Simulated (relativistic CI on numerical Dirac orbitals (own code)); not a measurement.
Sensitivity of the levels of Es⁶⁵⁺ to α and to the nuclear radius

These numbers are calculated, not measured: Dirac-Coulomb-Breit CI, KLI orbitals optimised for each configuration, derivatives by finite differences, unscaled Slater integrals, QED left out (own radial code, finite nucleus).

Configuration list (outside the closed core [Ar] 3d10): 4s²4p⁴, 4s²4p³4d, 4s4p⁵, 4s²4p²4d², 4p⁶, 4s²4p³4f, 4s4p⁴4d, 4s²4p²4f². Levels of other configurations are missing.

With x = (α/α₀)² − 1 an excitation energy changes as ω = ω₀ + qx; K = 2q/ω₀ is the relative enhancement. Terms are leading LS components, so labels can repeat. The field-shift factor is F = δν/δ⟨r²⟩ for the transition from the lowest level.

Lowest level 4s²4p⁴ ³P2.

| Level | ω₀ (cm⁻¹) | q (cm⁻¹) | K | F (GHz/fm²) |
| --- | --- | --- | --- | --- |
| 4s²4p⁴ ¹S0 | 110960 | 4851 | 0.0874 | 9.68 |
| 4s²4p³4d ³D°2 | 2023270 | 143300 | 0.142 | 151 |
| 4s²4p³4d ³P°0 | 2062916 | 145500 | 0.141 | 158 |
| 4s²4p³4d ³D°1 | 2074921 | 153000 | 0.147 | 114 |
| 4s²4p³4d ³F°3 | 2076285 | 146500 | 0.141 | 161 |
| 4s²4p³4d ³F°4 | 2772422 | 906500 | 0.654 | 246 |
| 4s²4p³4d ³D°2 | 2837120 | 934400 | 0.659 | 138 |
| 4s²4p³4d ³D°3 | 2967004 | 928500 | 0.626 | 231 |
| 4s²4p³4d ³D°1 | 3016523 | 933300 | 0.619 | 212 |
| 4s²4p⁴ ³P1 | 3687247 | 5.517e+06 | 2.99 | -4320 |
| 4s²4p⁴ ¹D2 | 3738241 | 5.502e+06 | 2.94 | -4320 |
| 4s²4p²4d² ³F2 | 4052446 | 315200 | 0.156 | 217 |
| 4s²4p²4d² ³P0 | 4168920 | 324000 | 0.155 | 215 |
| 4s²4p²4d² ³F3 | 4843880 | 1.083e+06 | 0.447 | 286 |
| 4s²4p²4d² ¹G4 | 4870204 | 1.045e+06 | 0.429 | 311 |
| 4s²4p²4d² ³P2 | 4897707 | 1.09e+06 | 0.445 | 281 |
| 4s²4p²4d² ³P1 | 4933486 | 1.106e+06 | 0.449 | 255 |
| 4s²4p³4f ³F3 | 5063142 | 972800 | 0.384 | 220 |
| 4s²4p³4f ³F2 | 5104395 | 974100 | 0.382 | 244 |
| 4s²4p³4f ³D1 | 5125235 | 957400 | 0.374 | 262 |
| 4s²4p³4f ³G4 | 5169262 | 1.009e+06 | 0.39 | 283 |
| 4s4p⁵ ³P°2 | 5184314 | 5.914e+06 | 2.28 | -27700 |
| 4s²4p³4f ³G5 | 5322328 | 1.155e+06 | 0.434 | 390 |

At this charge energies of transitions that change n are usually good to better than 1 %, and those within a shell (Δn = 0) to a few per cent.
